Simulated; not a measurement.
Values are calculated unless marked as measured or tabulated.
Es32+, 67 electrons, occupied as [Kr] 4d10 4f14 5s2 5p5. Level of theory: Dirac Kohn-Sham, PBE, spin-unpolarised, spherical densities, point nucleus; open shells fill j = l - 1/2 first (a radial shooting solver on a logarithmic mesh with Libxc functionals).

Normalised radial functions P(r) = r R(r) (large component), r in bohr:

r	4f5/2	5p3/2
0.0006627	0.0000	0.0022
0.0008561	0.0000	0.0036
0.001115	0.0000	0.0058
0.00144	0.0000	0.0091
0.001875	0.0000	0.0146
0.002442	0.0000	0.0233
0.003154	0.0000	0.0361
0.004107	0.0000	0.0563
0.005305	0.0001	0.0852
0.006908	0.0002	0.1282
0.008995	0.0005	0.1878
0.01162	0.0012	0.2627
0.01513	0.0030	0.3538
0.01954	0.0071	0.4421
0.02545	0.0170	0.5034
0.03314	0.0394	0.4855
0.0428	0.0854	0.3394
0.05574	0.1799	0.0302
0.072	0.3476	-0.3629
0.09375	0.6307	-0.6667
0.1221	1.0314	-0.5884
0.1577	1.4730	-0.0323
0.2053	1.8344	0.7190
0.2652	1.9151	0.9593
0.3454	1.6287	0.2669
0.4497	1.0793	-0.9273
0.5809	0.5391	-1.5763
0.7564	0.1774	-1.2565
0.9771	0.0365	-0.5550
1.272	0.0036	-0.1210
1.657	0.0001	-0.0113

4f5/2: eigenvalue -1465.8 eV, 0 radial nodes, <r> = 0.299 bohr, 90 % of the charge inside 0.457 bohr. 5p3/2: eigenvalue -1076.2 eV, 3 radial nodes at r = 0.0569, 0.159, 0.367 bohr, <r> = 0.609 bohr, 90 % of the charge inside 0.852 bohr.

The calculation behind this took 0.14 s (wall time) on one thread (processor not recorded).
